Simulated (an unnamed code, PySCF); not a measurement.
Species: C2H6, charge 1, multiplicity 2. It need not be the lowest isomer of its formula. SMILES: [CH3+].[CH3]
Geometry from a B3LYP-D3(BJ)/def2-TZVP (unnamed code) optimisation:
```
C
H 1 1.0852
H 1 1.0852 2 118.33
H 1 1.0852 2 118.33 3 -154.61
C 1 1.9838 2 97.47 4 -102.70
H 5 1.0852 1 97.47 2 180.00
H 5 1.0852 6 118.33 1 102.70
H 5 1.0852 6 118.33 7 154.61
```
Charge +1, spin multiplicity 2.

Property: vertical ionisation energy (to the singlet state of charge +2; each state is the SCF solution reached for its spin; the molecule has degenerate orbitals, so one determinant may break the symmetry), in eV. Valence correlation only, unless marked. UHF or UKS for open shells. No spin-orbit coupling. Non-relativistic. CBS(X,Y): correlation extrapolated as X^-3; Hartree-Fock from the larger set. The bracket is a focal-point correction in the basis named.

```csv
level,program,vertical ionisation energy (eV),minus last row
HF/def2-TZVPPD,unnamed code,17.98,-1.01
HF/def2-QZVPPD,unnamed code,17.99,-1.00
PBE/def2-TZVPD,unnamed code,19.42,0.43
B3LYP/def2-TZVPD,unnamed code,19.22,0.23
BHLYP/def2-TZVPD,unnamed code,18.92,-0.07
M06-2X/def2-TZVPD,PySCF,19.01,0.02
MP2/def2-SVPD,unnamed code,18.96,-0.03
CCSD/def2-SVPD,unnamed code,18.85,-0.14
CCSD(T)/def2-SVPD,unnamed code,18.91,-0.08
"RI-MP2/CBS(def2-TZVPPD,def2-QZVPPD)+[CCSD(T)-MP2]/def2-TZVPPD",unnamed code,18.99,0.00
```

For comparison, minus the highest occupied orbital energy (PySCF): 16.52 eV at PW6B95/def2-TZVPD, 16.75 eV at MN15/def2-TZVPD, 15.47 eV at BP86/def2-TZVPD.
